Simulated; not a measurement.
The numbers below are computed, except where a source is named.
Tl II, configuration [Xe] 4f14 5d10 6s1 6d1 (not the ground configuration).

Level of theory: scalar-relativistic Kohn-Sham, Wu-Cohen GGA, spin-polarised, spherical densities, finite nucleus; open shells are filled with parallel spins first (spin-orbit coupling, left out, can overturn this in heavy ions); Fermi nuclear charge, rms radius 5.4759 fm (a radial shooting solver on a logarithmic mesh with Libxc functionals).

Energy parts (hartree):
total: -20238.6621
kinetic: 22779.7788
electron-nucleus: -50425.9373
Hartree: 7784.0758
exchange-correlation: -376.5795

Orbitals (lengths in bohr, moments of r in powers of bohr):
| orbital | occ. | eigenvalue (hartree) | <r> | <1/r> |
|---|---|---|---|---|
| 1s up | 1 | -3145.235 | 0.01632 | 99.37 |
| 1s down | 1 | -3145.234 | 0.01632 | 99.37 |
| 2s up | 1 | -560.4208 | 0.06877 | 23.33 |
| 2s down | 1 | -560.4203 | 0.06877 | 23.33 |
| 2p up | 3 | -482.3271 | 0.06235 | 20.59 |
| 2p down | 3 | -482.3267 | 0.06235 | 20.59 |
| 3s up | 1 | -134.1132 | 0.1776 | 8.648 |
| 3s down | 1 | -134.1127 | 0.1776 | 8.648 |
| 3p up | 3 | -111.6227 | 0.1793 | 7.849 |
| 3p down | 3 | -111.6222 | 0.1793 | 7.849 |
| 3d up | 5 | -88.25089 | 0.1624 | 7.374 |
| 3d down | 5 | -88.25041 | 0.1624 | 7.374 |
| 4s up | 1 | -30.27862 | 0.3918 | 3.719 |
| 4s down | 1 | -30.27773 | 0.3917 | 3.719 |
| 4p up | 3 | -22.90204 | 0.4176 | 3.349 |
| 4p down | 3 | -22.90105 | 0.4176 | 3.349 |
| 4d up | 5 | -14.23718 | 0.4398 | 3.008 |
| 4d down | 5 | -14.23604 | 0.4398 | 3.008 |
| 4f up | 7 | -4.64902 | 0.4677 | 2.605 |
| 4f down | 7 | -4.64774 | 0.4677 | 2.605 |
| 5s up | 1 | -5.26935 | 0.8771 | 1.551 |
| 5s down | 1 | -5.26710 | 0.8769 | 1.551 |
| 5p up | 3 | -3.25529 | 1.008 | 1.322 |
| 5p down | 3 | -3.25166 | 1.006 | 1.323 |
| 5d up | 5 | -1.02456 | 1.371 | 0.9566 |
| 5d down | 5 | -1.01067 | 1.357 | 0.9651 |
| 6s up | 1 | -0.75914 | 2.295 | 0.5545 |
| 6s down | 0 | -0.71638 | 2.282 | 0.5595 |
| 6d up | 1 | -0.16172 | 5.482 | 0.2232 |

The highest occupied level is 6d up at -4.401 eV. The configuration is held as typed, so some empty levels lie below it. The density falls to 0.001 e/bohr^3 at r = 4.46 bohr. The electron density at the nucleus is 2.718e+06 e/bohr^3 (large components only). Spin moment in Bohr magnetons: 2. Summed over all electrons, <r^2> = 78.25 bohr^2, which gives a Langevin (diamagnetic) susceptibility term of -62 x 10^-6 cm^3/mol.

The calculation behind this took 0.41 s of wall time on one thread (processor not recorded).
